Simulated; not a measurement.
Species: Tc II. Configuration: [Ar] 3d10 4s2 4p5.75 4d5 5s1 6s0.25 (fractional occupations, a model configuration).

Calculated with a radial shooting solver on a logarithmic mesh with Libxc functionals: Dirac Kohn-Sham, XLYP, spin-unpolarised, spherical densities, finite nucleus; open shells fill j = l - 1/2 first; Fermi nuclear charge, rms radius 4.4112 fm.

Energy parts (eV):
| part | energy |
|---|---|
| total | -116640.941 |
| kinetic | 121166.550 |
| electron-nucleus | -281418.095 |
| Hartree | 47125.491 |
| exchange-correlation | -3514.888 |

Orbitals (lengths in bohr, moments of r in powers of bohr):
orbital  occ.  eigenvalue (eV)     <r^2>
1s1/2       2        -20874.05  0.001586
2s1/2       2        -2986.159   0.02631
2p1/2       2        -2754.723   0.01982
2p3/2       4        -2636.374   0.02118
3s1/2       2        -528.2421    0.1976
3p1/2       2        -439.3013    0.1949
3p3/2       4        -419.5125    0.2049
3d3/2       4        -262.0768    0.1893
3d5/2       6        -258.2725    0.1924
4s1/2       2         -83.0948     1.261
4p1/2       2         -57.0212     1.508
4p3/2    3.75         -54.0323     1.588
4d3/2       4         -16.0248     3.201
4d5/2       1         -15.7172     3.271
5s1/2       1         -12.5453     10.02
6s1/2    0.25          -3.8968     58.79

The highest occupied level is 6s1/2 at -3.897 eV. Summed over all electrons, <r^2> = 55.98 bohr^2, which gives a Langevin (diamagnetic) susceptibility term of -44.3 x 10^-6 cm^3/mol. The electron density at the nucleus is 1.002e+05 e/bohr^3. The density falls to 0.001 e/bohr^3 at r = 4.18 bohr.

The run behind this took 0.18 s of wall time on one thread of Arm Neoverse N1. The host was shared, so the time is rough.
